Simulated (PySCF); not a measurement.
PySCF job for H₂OSi, SMILES O=[SiH2] (connectivity only; charge and spin as stated), charge -1, multiplicity 2, PBE/def2-TZVPD. Geometry: B3LYP-D3(BJ)/def2-TZVPD. The multiplicity is an assumed one; other spin states were not compared.

```python
import numpy as np
from pyscf import gto, scf, dft, lo
from pyscf.data import radii
from pyscf.prop.polarizability import uks as pol

mol = gto.M(
    atom='''
    Si    0.45959711   -0.10842214    0.00000000
    O    -1.10603554    0.06130751   -0.00000000
    H     1.20696238    0.51372491   -1.18572402
    H     1.20696237    0.51372491    1.18572403
    ''',
    basis='def2-TZVPD',
    charge=-1,
    spin=1,
    max_memory=1600,
    verbose=4,
)
mf = dft.UKS(mol, xc='pbe').density_fit(auxbasis='def2-universal-jkfit')
mf.grids.level = 3
mf.conv_tol = 1e-10
mf.max_cycle = 100
mf.kernel()
fine, coarse = mf.grids, dft.Grids(mol).set(level=1).build(with_non0tab=True)
for _ in range(3):  # follow internal instabilities
    mf.grids = coarse
    mo, _, stable, _ = mf.stability(return_status=True, nroots=4)
    mf.grids = fine
    if stable:
        break
    mf.kernel(mf.make_rdm1(mo, mf.mo_occ))
mf.analyze()

# [left out here: the lines that compute and print the populations, bond orders and multipoles]
```

It prints:

```
PySCF version 2.14.0

[INPUT] verbose = 4
[INPUT] num. atoms = 4
[INPUT] num. electrons = 25
[INPUT] charge = -1
[INPUT] spin (= nelec alpha-beta = 2S) = 1
[INPUT] symmetry False subgroup None
[INPUT] Mole.unit = angstrom
[INPUT] Symbol           X                Y                Z      unit          X                Y                Z       unit  Magmom
[INPUT]  1 Si     0.459597110000  -0.108422140000   0.000000000000 AA    0.868512665542  -0.204888150439   0.000000000000 Bohr   0.0
[INPUT]  2 O     -1.106035540000   0.061307510000   0.000000000000 AA   -2.090104254635   0.115854403279   0.000000000000 Bohr   0.0
[INPUT]  3 H      1.206962380000   0.513724910000  -1.185724020000 AA    2.280828340853   0.970799383267  -2.240693657118 Bohr   0.0
[INPUT]  4 H      1.206962370000   0.513724910000   1.185724030000 AA    2.280828321956   0.970799383267   2.240693676016 Bohr   0.0

nuclear repulsion = 50.7296801426458
number of shells = 39
number of NR pGTOs = 146
number of NR cGTOs = 101
basis = def2-TZVPD
ecp = {}


[settings echo left out]
init E= -365.65029650101
  alpha nocc = 13  HOMO = -0.163766367125767  LUMO = -0.044615509813366
  beta  nocc = 12  HOMO = -0.322258434712076  LUMO = -0.16376636712576

WARN: HOMO -0.163766367125767 >= LUMO -0.16376636712576

cycle= 1 E= -365.458550548652  delta_E= 0.192  |g|= 0.82  |ddm|= 1.12
  alpha nocc = 13  HOMO = 0.189934514148311  LUMO = 0.215725261461347
  beta  nocc = 12  HOMO = 0.192996994539772  LUMO = 0.208898139009077
  HOMO = 0.19299699454  LUMO = 0.208898139009  gap/eV = 0.43269
cycle= 2 E= -357.811717044222  delta_E= 7.65  |g|= 2.41  |ddm|= 30.6
  alpha nocc = 13  HOMO = 0.0350534356826415  LUMO = 0.129868569625792
  beta  nocc = 12  HOMO = -0.0595188531195632  LUMO = 0.0852480105835483
  HOMO = 0.0350534356826  LUMO = 0.0852480105835  gap/eV = 1.36586
cycle= 3 E= -365.673587227344  delta_E= -7.86  |g|= 0.312  |ddm|= 30.5
  alpha nocc = 13  HOMO = 0.0495264473058938  LUMO = 0.145742283118713
[...]
MO #81  energy= 2.97694770373937   | 2.98451872603067   occ= 0 | 0
MO #82  energy= 3.0374620879055    | 3.04346852793896   occ= 0 | 0
MO #83  energy= 3.20087956057503   | 3.20944070518367   occ= 0 | 0
MO #84  energy= 3.77799123080815   | 3.78558418683222   occ= 0 | 0
MO #85  energy= 5.28485456350538   | 5.29856743158656   occ= 0 | 0
MO #86  energy= 5.28944298018381   | 5.30309305509994   occ= 0 | 0
MO #87  energy= 5.34159470730604   | 5.35329498435148   occ= 0 | 0
MO #88  energy= 5.36386984332596   | 5.37505831818168   occ= 0 | 0
MO #89  energy= 5.41943145893328   | 5.43317020476088   occ= 0 | 0
MO #90  energy= 5.43789896547669   | 5.44131092464214   occ= 0 | 0
MO #91  energy= 5.49407063405467   | 5.50169327616597   occ= 0 | 0
MO #92  energy= 6.27045041070811   | 6.28634289729384   occ= 0 | 0
MO #93  energy= 6.34820639156246   | 6.35283945636058   occ= 0 | 0
MO #94  energy= 6.52971970257653   | 6.54885158481277   occ= 0 | 0
MO #95  energy= 6.54216258298025   | 6.56124446284571   occ= 0 | 0
MO #96  energy= 6.70985107701787   | 6.72214674548338   occ= 0 | 0
MO #97  energy= 6.73606380423481   | 6.75171658304146   occ= 0 | 0
MO #98  energy= 6.75879394971183   | 6.76364578655141   occ= 0 | 0
MO #99  energy= 7.01329485251682   | 7.02346963248539   occ= 0 | 0
MO #100 energy= 11.1199293520119   | 11.1256553597015   occ= 0 | 0
MO #101 energy= 43.4284447382456   | 43.4341354699854   occ= 0 | 0

To work with the spin densities directly, `use mulliken_meta_spin()` only printing them here.

 ** Mulliken spin pop alpha/beta on meta-lowdin orthogonal AOs **
 ** Mulliken Spin Density (per AO)  **
spin_pop of  0 Si 1s       -0.00000
spin_pop of  0 Si 2s        0.00000
spin_pop of  0 Si 3s        0.14457
spin_pop of  0 Si 4s        0.01012
spin_pop of  0 Si 5s        0.00020
spin_pop of  0 Si 6s        0.00014
spin_pop of  0 Si 2px       0.00000
spin_pop of  0 Si 2py       0.00001
spin_pop of  0 Si 2pz      -0.00000
spin_pop of  0 Si 3px       0.02009
spin_pop of  0 Si 3py       0.46415
spin_pop of  0 Si 3pz       0.00354
spin_pop of  0 Si 4px      -0.00041
spin_pop of  0 Si 4py       0.01185
spin_pop of  0 Si 4pz      -0.00009
spin_pop of  0 Si 5px       0.00003
spin_pop of  0 Si 5py       0.00088
spin_pop of  0 Si 5pz      -0.00006
spin_pop of  0 Si 6px      -0.00000
spin_pop of  0 Si 6py       0.00004
spin_pop of  0 Si 6pz      -0.00000
spin_pop of  0 Si 3dxy      0.02239
spin_pop of  0 Si 3dyz     -0.00088
spin_pop of  0 Si 3dz^2     0.00010
spin_pop of  0 Si 3dxz     -0.00020
spin_pop of  0 Si 3dx2-y2    0.00451
spin_pop of  0 Si 4dxy      0.00749
spin_pop of  0 Si 4dyz     -0.00001
spin_pop of  0 Si 4dz^2     0.00063
spin_pop of  0 Si 4dxz     -0.00001
spin_pop of  0 Si 4dx2-y2    0.00031
spin_pop of  0 Si 5dxy      0.00591
spin_pop of  0 Si 5dyz     -0.00004
spin_pop of  0 Si 5dz^2     0.00052
spin_pop of  0 Si 5dxz     -0.00006
spin_pop of  0 Si 5dx2-y2    0.00029
spin_pop of  0 Si 4f-3     -0.00018
spin_pop of  0 Si 4f-2      0.00003
spin_pop of  0 Si 4f-1      0.00012
spin_pop of  0 Si 4f+0      0.00003
spin_pop of  0 Si 4f+1      0.00009
spin_pop of  0 Si 4f+2     -0.00010
spin_pop of  0 Si 4f+3      0.00010
spin_pop of  1 O 1s       -0.00000
spin_pop of  1 O 2s        0.00252
spin_pop of  1 O 3s        0.00051
spin_pop of  1 O 4s        0.00051
spin_pop of  1 O 5s        0.00103
spin_pop of  1 O 6s        0.00054
spin_pop of  1 O 2px       0.00912
spin_pop of  1 O 2py       0.20160
spin_pop of  1 O 2pz       0.00167
spin_pop of  1 O 3px      -0.00027
spin_pop of  1 O 3py       0.00197
spin_pop of  1 O 3pz      -0.00047
spin_pop of  1 O 4px       0.00004
spin_pop of  1 O 4py       0.00225
spin_pop of  1 O 4pz       0.00000
spin_pop of  1 O 5px       0.00004
spin_pop of  1 O 5py       0.00432
spin_pop of  1 O 5pz       0.00001
spin_pop of  1 O 3dxy      0.00109
spin_pop of  1 O 3dyz     -0.00000
spin_pop of  1 O 3dz^2     0.00003
spin_pop of  1 O 3dxz     -0.00002
spin_pop of  1 O 3dx2-y2    0.00004
spin_pop of  1 O 4dxy      0.00075
spin_pop of  1 O 4dyz     -0.00001
spin_pop of  1 O 4dz^2    -0.00000
spin_pop of  1 O 4dxz      0.00002
spin_pop of  1 O 4dx2-y2    0.00010
spin_pop of  1 O 5dxy     -0.00006
spin_pop of  1 O 5dyz     -0.00002
spin_pop of  1 O 5dz^2     0.00001
spin_pop of  1 O 5dxz     -0.00002
spin_pop of  1 O 5dx2-y2    0.00008
spin_pop of  1 O 4f-3      0.00006
spin_pop of  1 O 4f-2      0.00000
spin_pop of  1 O 4f-1      0.00001
spin_pop of  1 O 4f+0      0.00001
spin_pop of  1 O 4f+1      0.00001
spin_pop of  1 O 4f+2     -0.00001
spin_pop of  1 O 4f+3     -0.00002
spin_pop of  2 H 1s        0.03308
spin_pop of  2 H 2s       -0.00002
spin_pop of  2 H 3s        0.00039
spin_pop of  2 H 2px       0.00030
spin_pop of  2 H 2py       0.00107
spin_pop of  2 H 2pz      -0.00000
spin_pop of  2 H 3px       0.00084
spin_pop of  2 H 3py       0.00225
spin_pop of  2 H 3pz       0.00031
spin_pop of  3 H 1s        0.03308
spin_pop of  3 H 2s       -0.00002
spin_pop of  3 H 3s        0.00039
spin_pop of  3 H 2px       0.00030
spin_pop of  3 H 2py       0.00107
spin_pop of  3 H 2pz      -0.00000
spin_pop of  3 H 3px       0.00084
spin_pop of  3 H 3py       0.00225
spin_pop of  3 H 3pz       0.00031
 ** Mulliken Spin Density (per atom)  **
spin density of  0 Si =      0.69611
spin density of  1 O =      0.22743
spin density of  2 H =      0.03823
spin density of  3 H =      0.03823
 ** Mulliken pop alpha/beta on meta-lowdin orthogonal AOs **
 ** Mulliken pop       alpha | beta **
pop of  0 Si 1s        0.99999 | 0.99999
pop of  0 Si 2s        0.99978 | 0.99978
pop of  0 Si 3s        0.65462 | 0.51005
pop of  0 Si 4s        0.01494 | 0.00482
pop of  0 Si 5s        0.00071 | 0.00050
pop of  0 Si 6s        0.00044 | 0.00030
pop of  0 Si 2px       0.99990 | 0.99990
pop of  0 Si 2py       0.99989 | 0.99988
pop of  0 Si 2pz       0.99989 | 0.99989
pop of  0 Si 3px       0.28917 | 0.26909
pop of  0 Si 3py       0.72643 | 0.26228
pop of  0 Si 3pz       0.41590 | 0.41236
pop of  0 Si 4px       0.00495 | 0.00536
pop of  0 Si 4py       0.01236 | 0.00051
pop of  0 Si 4pz       0.00134 | 0.00143
pop of  0 Si 5px       0.00112 | 0.00108
pop of  0 Si 5py       0.00109 | 0.00021
pop of  0 Si 5pz       0.00072 | 0.00079
pop of  0 Si 6px       0.00014 | 0.00014
pop of  0 Si 6py       0.00007 | 0.00002
pop of  0 Si 6pz       0.00004 | 0.00004
pop of  0 Si 3dxy      0.03006 | 0.00767
pop of  0 Si 3dyz      0.00119 | 0.00207
pop of  0 Si 3dz^2     0.00109 | 0.00099
pop of  0 Si 3dxz      0.01431 | 0.01451
pop of  0 Si 3dx2-y2    0.00603 | 0.00152
pop of  0 Si 4dxy      0.00763 | 0.00014
pop of  0 Si 4dyz      0.00016 | 0.00017
pop of  0 Si 4dz^2     0.00118 | 0.00055
pop of  0 Si 4dxz      0.00001 | 0.00002
pop of  0 Si 4dx2-y2    0.00127 | 0.00096
pop of  0 Si 5dxy      0.00632 | 0.00041
pop of  0 Si 5dyz      0.00042 | 0.00046
pop of  0 Si 5dz^2     0.00063 | 0.00011
pop of  0 Si 5dxz      0.00295 | 0.00301
pop of  0 Si 5dx2-y2    0.00047 | 0.00018
pop of  0 Si 4f-3      0.00022 | 0.00039
pop of  0 Si 4f-2      0.00041 | 0.00038
pop of  0 Si 4f-1      0.00025 | 0.00013
pop of  0 Si 4f+0      0.00005 | 0.00003
pop of  0 Si 4f+1      0.00041 | 0.00031
pop of  0 Si 4f+2      0.00013 | 0.00022
pop of  0 Si 4f+3      0.00014 | 0.00004
pop of  1 O 1s        0.99997 | 0.99997
pop of  1 O 2s        0.88705 | 0.88453
pop of  1 O 3s        0.00433 | 0.00382
pop of  1 O 4s        0.00206 | 0.00155
pop of  1 O 5s        0.00164 | 0.00061
pop of  1 O 6s        0.00066 | 0.00012
pop of  1 O 2px       0.82896 | 0.81984
pop of  1 O 2py       0.92720 | 0.72561
pop of  1 O 2pz       0.88987 | 0.88820
pop of  1 O 3px       0.00210 | 0.00237
pop of  1 O 3py       0.00507 | 0.00310
pop of  1 O 3pz       0.00524 | 0.00572
pop of  1 O 4px       0.00020 | 0.00016
pop of  1 O 4py       0.00232 | 0.00008
pop of  1 O 4pz       0.00000 | 0.00000
pop of  1 O 5px       0.00030 | 0.00027
pop of  1 O 5py       0.00435 | 0.00003
pop of  1 O 5pz       0.00031 | 0.00030
pop of  1 O 3dxy      0.00227 | 0.00117
pop of  1 O 3dyz      0.00004 | 0.00005
pop of  1 O 3dz^2     0.00091 | 0.00088
pop of  1 O 3dxz      0.00129 | 0.00131
pop of  1 O 3dx2-y2    0.00254 | 0.00250
pop of  1 O 4dxy      0.00081 | 0.00006
pop of  1 O 4dyz      0.00006 | 0.00007
pop of  1 O 4dz^2     0.00015 | 0.00015
pop of  1 O 4dxz      0.00010 | 0.00009
pop of  1 O 4dx2-y2    0.00049 | 0.00039
pop of  1 O 5dxy      0.00022 | 0.00029
pop of  1 O 5dyz      0.00006 | 0.00007
pop of  1 O 5dz^2     0.00003 | 0.00002
pop of  1 O 5dxz      0.00033 | 0.00035
pop of  1 O 5dx2-y2    0.00015 | 0.00007
pop of  1 O 4f-3      0.00013 | 0.00007
pop of  1 O 4f-2      0.00000 | 0.00000
pop of  1 O 4f-1      0.00002 | 0.00000
pop of  1 O 4f+0      0.00004 | 0.00003
pop of  1 O 4f+1      0.00008 | 0.00007
pop of  1 O 4f+2      0.00004 | 0.00006
pop of  1 O 4f+3      0.00011 | 0.00013
pop of  2 H 1s        0.60405 | 0.57097
pop of  2 H 2s        0.00121 | 0.00123
pop of  2 H 3s        0.00149 | 0.00111
pop of  2 H 2px       0.00064 | 0.00034
pop of  2 H 2py       0.00146 | 0.00039
pop of  2 H 2pz       0.00039 | 0.00039
pop of  2 H 3px       0.00186 | 0.00102
pop of  2 H 3py       0.00245 | 0.00020
pop of  2 H 3pz       0.00128 | 0.00097
pop of  3 H 1s        0.60405 | 0.57097
pop of  3 H 2s        0.00121 | 0.00123
pop of  3 H 3s        0.00149 | 0.00111
pop of  3 H 2px       0.00064 | 0.00034
pop of  3 H 2py       0.00146 | 0.00039
pop of  3 H 2pz       0.00039 | 0.00039
pop of  3 H 3px       0.00186 | 0.00102
pop of  3 H 3py       0.00245 | 0.00020
pop of  3 H 3pz       0.00128 | 0.00097
In total            13.00000 | 12.00000
 [note: PySCF takes these on meta-Lowdin orbitals]
 ** Mulliken atomic charges   ( Nelec_alpha | Nelec_beta ) **
charge of  0Si =      0.29851  (     7.19880      6.50269 )
charge of  1O =     -0.91562  (     4.57152      4.34409 )
charge of  2H =     -0.19145  (     0.61484      0.57661 )
charge of  3H =     -0.19145  (     0.61484      0.57661 )

WARN: System has nonzero charge -1; the dipole moment is origin-dependent.
Location of origin: [0. 0. 0.]

Dipole moment(X, Y, Z, Debye):  0.93301,  0.28454, -0.00000
Mulliken charges [-0.3157 -0.6048 -0.0397 -0.0397] spin [0.7078 0.194  0.0491 0.0491]
lowdin charges [ 0.072  -0.6885 -0.1918 -0.1918] spin [0.5853 0.2368 0.0889 0.0889]
meta_lowdin charges [ 0.2985 -0.9156 -0.1914 -0.1914] spin [0.6961 0.2274 0.0382 0.0382]
bond order Si1-O2: Mayer 1.870, Wiberg (Lowdin) 2.869
bond order Si1-H3: Mayer 1.042, Wiberg (Lowdin) 1.033
bond order O2-H3: Mayer 0.072, Wiberg (Lowdin) 0.258
bond order Si1-H4: Mayer 1.042, Wiberg (Lowdin) 1.033
bond order O2-H4: Mayer 0.072, Wiberg (Lowdin) 0.258
bond order H3-H4: Mayer 0.021, Wiberg (Lowdin) 0.170
dipole / D [ 0.933   0.2845 -0.    ] traceless quadrupole (Buckingham) / D A [[-6.1684  0.6175 -0.    ]
 [ 0.6175  2.7837 -0.    ]
 [-0.     -0.      3.3846]]
ESP charges [-0.4452 -0.4857 -0.0346 -0.0346]
Isotropic polarizability 64.6190712599
Polarizability anisotropy 9.03292691021
```

Self-consistency was reached. The highest occupied α orbital lies at +0.056 hartree: with PBE the extra electron is held in by the finite basis, so the polarizability (in bohr³) depends on the diffuse functions used. The printed anisotropy is formed from the diagonal elements of the tensor only; it leaves out the xy element (−0.98 bohr³) and is slightly below the rotationally invariant value.

Cost: about 50 core-seconds (a rough figure).
